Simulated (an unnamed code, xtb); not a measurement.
PBE against PBE0 for [TeCl3]+, multiplicity 1. Each level is taken at its own relaxed geometries (xtb for GFN2-xTB; the unnamed code for the rest; where no basis is named, def2-TZVP with def2 ECPs; correlated levels with the program's default frozen cores; DFT functionals carry a dispersion term only where D3 is named).

The structure compared is the lowest at PBE0 among those that both levels reach and that pass the checks made (modes over 15 cm⁻¹, clear bonding, no singlet with degenerate open orbitals and, where defined, T1 under 0.022 for singlets or 0.03 for open shells and <S²> within 0.1 of the pure value). Its geometry at PBE:

```xyz
4

Te     0.0731     0.4945     0.6176
Cl     1.9955    -0.2788    -0.3532
Cl    -1.0316    -1.4791     0.9654
Cl    -1.0369     1.2634    -1.2299
```
Charge +1, spin multiplicity 1.

```csv
quantity,GFN2-xTB,PBE,PBE0,MP2
"lost Te–Cl, Te–Cl; formed Cl–Cl, Cl–Cl (bonds: 2 Cl–Cl, 1 Cl–Te) (Cs) above Cl[Te+](Cl)Cl (C3v) (kcal/mol)",132.3,119.3,…,-
mean Cl–Te bond (Å),2.279,2.288,…,2.248
highest mode (cm⁻¹),389,398,…,437
harmonic zero-point energy (kcal/mol),2.09,2.25,…,2.49
```

Question: Estimate the withheld PBE0 values from the levels shown.

Answer: 
- lost Te–Cl, Te–Cl; formed Cl–Cl, Cl–Cl (bonds: 2 Cl–Cl, 1 Cl–Te) (Cs) above Cl[Te+](Cl)Cl (C3v) (kcal/mol), PBE0: 138.5
- mean Cl–Te bond (Å), PBE0: 2.257
- highest mode (cm⁻¹), PBE0: 427
- harmonic zero-point energy (kcal/mol), PBE0: 2.42

PBE − PBE0: lost Te–Cl, Te–Cl; formed Cl–Cl, Cl–Cl (bonds: 2 Cl–Cl, 1 Cl–Te) (Cs) above Cl[Te+](Cl)Cl (C3v) (kcal/mol) -19.1; mean Cl–Te bond (Å) +0.032; highest mode (cm⁻¹) -29; harmonic zero-point energy (kcal/mol) -0.17.

A dash: that level gave no like point that passes the checks.

Energy differences are electronic, without zero-point terms. The ab initio and DFT runs are restricted. MP2 started from a stationary point reached with PBE0/def2-TZVP with def2 ECPs. Only some starts were tried; other isomers or loose complexes may lie lower. Modes are matched by rank, not by symmetry. 

PBE0 is itself an approximate functional, so these are differences between two approximations. Differences are taken before rounding.
Bonds are judged by distance (1.2 times the sum of covalent radii, 1.32 for bridging hydrogen, 1.5 where pieces are held stiffly; atoms across a flat four-ring of two O, N, S or halogen bridges, and doubly bridged s-block atoms, are not joined).
